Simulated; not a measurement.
One elementary step

Start structure (C4H9AlCl2O, closed shell), relaxed at PBE0-D4/def2-TZVP:

Al1  (-1.878, 0.078, -0.528)
C2  (-1.580, -1.767, -1.078)
Cl3  (-1.473, 1.587, -2.003)
Cl4  (-3.607, 0.484, 0.631)
O5  (-0.493, 0.470, 0.743)
C6  (0.733, 0.560, 0.682)
C7  (1.469, 0.293, -0.579)
C8  (1.486, 0.950, 1.898)
H9  (-1.434, -2.431, -0.220)
H10  (-0.726, -1.887, -1.751)
H11  (-2.459, -2.135, -1.616)
H12  (1.262, -0.733, -0.896)
H13  (1.061, 0.942, -1.362)
H14  (2.542, 0.440, -0.473)
H15  (2.237, 0.185, 2.120)
H16  (0.820, 1.093, 2.745)
H17  (2.040, 1.871, 1.688)
(Å)

The step: CH₃AlCl₂ ([CH3][Al]([Cl])[Cl]) + C₃H₆O (CC(C)=O) → C₄H₉AlCl₂O ([CH3][C]([CH3])([CH3])[O][Al]([Cl])[Cl]); bonds formed: C2–C6; dative contacts that become bonds: Al1–O5; bonds broken: Al1–C2. Computed with an electronic-structure code (basis: def2-TZVPP and def2-QZVPP); correlated methods freeze the cores. Extrapolation: Hartree–Fock as exp(−7.88 √X), correlation as X^−2.97. Energies below are by CCSD(T) at an estimated basis limit (MP2 extrapolated from triple and quadruple zeta, plus CCSD(T) − MP2 in triple zeta).

Question: What are the electronic barrier and the energy of the step, from the start structure to the end structure? (Judge from chemistry; the value comes from the calculation.)

Answer: By the calculation: Barrier 1.013 eV; step energy -0.521 eV (downhill); reverse barrier, their difference, 1.534 eV. Barrier and step energy count from the start structure, the reverse barrier from the end structure.

The saddle point: One imaginary mode of 350i cm⁻¹.
```
  pair  start (Å)  saddle (Å)  end (Å)
Al1–O5       1.92        1.78     1.66
 C2–C6       3.72        2.21     1.52
Al1–C2       1.95        2.06     3.45
```

Zero-point energy (harmonic, PBE0-D4): ZPE is 3.392 eV at the start and 3.422 eV at the saddle, so the barrier goes from 1.013 to 1.043 eV.

The T1 diagnostic stays at or below 0.013.

Labels in which every atom is bracketed show which atoms are joined, not bond orders.

For scale, one of the runs: CCSD(T)/def2-TZVPP, 407 basis functions, launched by `dft run in.yaml --threads 4 --pin off --events-out ev --progress --plain --max-ram 63488MiB --backend cuda --devices 0, --max-vram 37GiB`. The run took 33 s on 4 CPU threads of an AMD EPYC 7R13 and a share of one NVIDIA H100 (shared host), with 0.96 GiB of host memory at its peak.
